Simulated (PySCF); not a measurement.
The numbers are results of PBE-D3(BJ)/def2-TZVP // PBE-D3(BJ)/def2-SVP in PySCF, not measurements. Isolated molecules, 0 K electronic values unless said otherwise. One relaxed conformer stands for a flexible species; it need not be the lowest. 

Reference species: [Hf(NH2)4] (neutral, multiplicity 1).

The coordination number is 4 and the mean distance from the central atom to its bonded neighbours is 2.059 Å.

Changed species: [Hf(N(CH3)2)4] (4 of 4 NH2 replaced by N(CH3)2; the reference has 0 of 4 NH2 replaced by N(CH3)2).

Task: Give the shifts of the coordination number and mean distance from the central atom to its bonded neighbours.

Result: the coordination number increases by 4, to 8; the mean distance from the central atom to its bonded neighbours goes up by 0.487 Å, to 2.546 Å.
